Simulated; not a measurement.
Results of a calculation; reference values are marked as such.
The polonium ion Po52+, 32 electrons, occupied as [Ar] 3d10 4s2 4p2.

Code: a radial shooting solver on a logarithmic mesh with Libxc functionals. Model: scalar-relativistic Kohn-Sham, SCAN, spin-polarised, spherical densities, finite nucleus; open shells are filled with parallel spins first (spin-orbit coupling, left out, can overturn this in heavy ions); meta-GGA in the generalised Kohn-Sham scheme; Fermi nuclear charge, rms radius 5.5628 fm.

Energy parts (Ry):
total: -40268.9782
kinetic: 46331.4167
electron-nucleus: -93264.5734
Hartree: 7248.3865
exchange-correlation: -584.2080

Orbitals (lengths in bohr, moments of r in powers of bohr; r(max) is where P^2 peaks):
orbital,occ.,eigenvalue (Ry),<r^2>,<r^4>,<1/r>,r(max)
1s up,1,-7070.456,0.0003356,3.137e-07,105.2,0.009479
1s down,1,-7070.258,0.0003356,3.137e-07,105.2,0.009478
2s up,1,-1449.119,0.005054,0.00004440,24.79,0.05517
2s down,1,-1449.004,0.005053,0.00004438,24.79,0.05517
2p up,3,-1267.194,0.004338,0.00003737,21.58,0.04617
2p down,3,-1267.009,0.004338,0.00003736,21.58,0.04617
3s up,1,-501.0296,0.03141,0.001471,9.354,0.1543
3s down,1,-500.8754,0.03140,0.001468,9.350,0.1544
3p up,3,-448.5109,0.03239,0.001619,8.434,0.1546
3p down,3,-448.3067,0.03236,0.001614,8.433,0.1546
3d up,5,-398.4736,0.02649,0.001197,7.889,0.1256
3d down,5,-398.2323,0.02647,0.001193,7.890,0.1256
4s up,1,-243.3197,0.1219,0.02051,4.569,0.3262
4s down,1,-241.9594,0.1218,0.02051,4.573,0.3256
4p up,2,-223.4353,0.1306,0.02383,4.222,0.3372

The highest occupied level is 4p up at -3040.0 eV. The electron density at the nucleus is 3.494e+06 e/bohr^3 (large components only). Summed over all electrons, <r^2> = 1.064 bohr^2, which gives a Langevin (diamagnetic) susceptibility term of -0.842 x 10^-6 cm^3/mol. The spin density at the nucleus is 14.45 e/bohr^3 (1s -33.15, 2s 18.97, 3s 62.73, 4s -34.10).

Empty levels of this run are not shown, since the potential may be unsettled where no density lies.

Time and hardware: the run behind this took 1.5 s of wall time on one thread (processor not recorded).
